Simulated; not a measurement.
Isolated molecules relaxed with PBE0-D4/def2-TZVP; ΔE leaves out vibrations. CCSD(T)/CBS adds triple-zeta CCSD(T) − MP2 to the extrapolated MP2 energy (def2 sets, frozen cores). Functionals use def2-TZVPP. B3LYP here is the variant with VWN-RPA as its local correlation; programs differ in this. For Se outer-core shells are correlated without core-valence functions, which leaves a few kJ/mol of doubt a bond. Scalar relativity is left out up to krypton. One conformer a species, not always the lowest.

`C[Si]1([SeH])CO1` + `[F][Zn][CH2]Cl` → `[F][Zn][CH2][SeH]` + `C[Si]1(Cl)CO1`  (redistribution)

```csv
level,ΔE (kcal/mol)
PBE-D4,-12.9
PBE0-D4,-13.7
B3LYP,-14.4
HF/def2-QZVPP,-15.8
```

Task: What does CCSD(T)/CBS give? (Best estimate.)

Result: the program gave: -14.5 kcal/mol. The listed levels differ from it by 1.6, 0.8, 0.1, -1.3 kcal/mol.

Largest T1 diagnostic among the species: 0.015.

From PBE to PBE0 (25 % exact exchange), in def2-TZVPP and without D4, ΔE moves by −0.8 kcal/mol.

CCSD(T)/CBS has its own doubt, a few kJ/mol and more with outer-core shells, so smaller differences from it don't rank the levels.

Wall-clock times of runs on species here (6 to 11 atoms): PBE-D4/def2-TZVPP single point (4 runs), 1.8 to 14 s each; CCSD(T)/def2-TZVPP single point (2 runs), 2.1 to 7 min each. They ran on 4 threads of Arm Neoverse V1 or Intel Xeon at 2.5 GHz (where recorded). Some hosts were shared with other jobs. The program was a development build.
